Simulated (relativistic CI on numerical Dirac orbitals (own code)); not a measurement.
Radial parameters of Rf46+

Calculated at this level of theory: Dirac-Coulomb-Breit CI, KLI orbitals optimised for each configuration, model QED, unscaled Slater integrals (own radial code, finite nucleus).

Slater integrals F^k, G^k are unscaled and averaged over j, outside the closed core [Ar] 3d10; ζ comes from projecting the Hamiltonian with its Breit term on Σ l·s of the shell.

- 4s2 4p6 4d10 4f12: F^2(4f,4f) = 393920, F^4(4f,4f) = 257400, F^6(4f,4f) = 188440, ζ(4f) = 57824 cm⁻¹; <r>(4f) = 0.2678, <r^2>(4f) = 0.08186 (bohr units).
- 4s2 4p6 4d9 4f13: ζ(4d) = 283840, F^2(4d,4f) = 351910, F^4(4d,4f) = 228380, G^1(4d,4f) = 362130, G^3(4d,4f) = 248720, G^5(4d,4f) = 182400, ζ(4f) = 57489 cm⁻¹; <r>(4d) = 0.2851, <r^2>(4d) = 0.09317, <r>(4f) = 0.268, <r^2>(4f) = 0.08205 (bohr units).
- 4s2 4p6 4d10 4f11 5s: F^2(4f,4f) = 396310, F^4(4f,4f) = 259060, F^6(4f,4f) = 189690, ζ(4f) = 58617, G^3(4f,5s) = 56134 cm⁻¹; <r>(4f) = 0.2664, <r^2>(4f) = 0.08101, <r>(5s) = 0.4696, <r^2>(5s) = 0.2464 (bohr units).

Averages of the first 10 configurations, taken without configuration mixing, which lowers the lowest level and can move excited configurations by several eV; other configurations of the list can lie among them:

| Configuration | Parity | States | Average energy above the lowest level (eV) |
| --- | --- | --- | --- |
| 4s2 4p6 4d10 4f12 | even | 91 | 25.7 |
| 4s2 4p6 4d9 4f13 | odd | 140 | 502.9 |
| 4s2 4p6 4d10 4f11 5s | odd | 728 | 395.2 |
| 4s2 4p6 4d8 4f14 | even | 45 | 983.9 |
| 4s2 4p6 4d10 4f10 5s2 | even | 1001 | 780.7 |
| 4s2 4p6 4d10 4f11 5p | even | 2184 | 612.0 |
| 4s2 4p5 4d10 4f13 | even | 84 | 1052.7 |
| 4s2 4p6 4d10 4f10 5s 5p | odd | 12012 | 993.3 |
| 4s2 4p6 4d9 4f12 5s | even | 1820 | 868.7 |
| 4s2 4p4 4d10 4f14 | even | 15 | 2080.9 |

Timing: the calculation behind this took 2.4 s on one thread (processor not recorded).
